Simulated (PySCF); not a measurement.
Quadrupole couplings in Ru(AsH3)2(CO)3, C$_{3}$H$_{6}$As$_{2}$O$_{3}$Ru

Geometry:
```json
{"atom": "Ru1", "x (Å)": "-0.006", "y (Å)": "-0.006", "z (Å)": "0.004"}
{"atom": "As2", "x (Å)": "-0.006", "y (Å)": "-0.004", "z (Å)": "2.410"}
{"atom": "H3", "x (Å)": "0.767", "y (Å)": "1.062", "z (Å)": "3.152"}
{"atom": "H4", "x (Å)": "0.531", "y (Å)": "-1.207", "z (Å)": "3.151"}
{"atom": "H5", "x (Å)": "-1.316", "y (Å)": "0.132", "z (Å)": "3.152"}
{"atom": "As6", "x (Å)": "0.009", "y (Å)": "-0.011", "z (Å)": "-2.402"}
{"atom": "H7", "x (Å)": "0.702", "y (Å)": "-1.136", "z (Å)": "-3.135"}
{"atom": "H8", "x (Å)": "0.642", "y (Å)": "1.145", "z (Å)": "-3.142"}
{"atom": "H9", "x (Å)": "-1.303", "y (Å)": "-0.048", "z (Å)": "-3.153"}
{"atom": "C10", "x (Å)": "1.907", "y (Å)": "-0.001", "z (Å)": "0.010"}
{"atom": "O11", "x (Å)": "3.060", "y (Å)": "0.005", "z (Å)": "0.013"}
{"atom": "C12", "x (Å)": "-0.960", "y (Å)": "1.652", "z (Å)": "-0.004"}
{"atom": "O13", "x (Å)": "-1.531", "y (Å)": "2.654", "z (Å)": "-0.014"}
{"atom": "C14", "x (Å)": "-0.971", "y (Å)": "-1.659", "z (Å)": "0.004"}
{"atom": "O15", "x (Å)": "-1.557", "y (Å)": "-2.653", "z (Å)": "0.000"}
```

Level of theory for the field gradients with picture change: PBE0/pcSseg-1 (x2c-TZVPall-2c with s functions decontracted on As, x2c-TZVPall-2c with s functions decontracted on Ru), 2c X2C, spin–orbit coupling included (SNSO), isolated molecule, Gaussian nuclear model, PBE0-D3(BJ)/def2-SVP geometry (PySCF 2.14 with density-fitted X2C routines).

Quadrupole moments (barn): 75As 0.314, 17O -0.02558.

Problem. Give Vzz, the asymmetry η and eQq/h.

Solution. 
```tsv
nucleus	atoms	Vzz (au)	η	eQq/h (MHz)
75As	As2/As6	-1.710	0.00	-126.2
17O	O11/O13/O15	0.312	0.20	-1.88
```

Problem. Where would the pure NQR of 75As at As2/As6 lie?

Solution. I = 3/2: ν = ½|eQq/h|(1 + η²/3)^½ = 63 MHz, an estimate for the free molecule; solids mostly lie some per cent lower.

Problem. What do the heavy atoms' gradients become without picture change?

Solution. 
| atoms | with picture change | without |
| --- | --- | --- |
| Ru1 | 3.756 | 3.892 |
| As2/As6 | -1.710 | -1.764 |

Vzz in au. Without picture change the untransformed operator acts on decoupled orbitals, whose amplitude near the nucleus is too large.

Timing: the PySCF run behind this (15 atoms in its input) took 22 min on one thread of Arm Neoverse V1, with a peak memory of 2.8 GiB. The host was shared, so the time is rough.
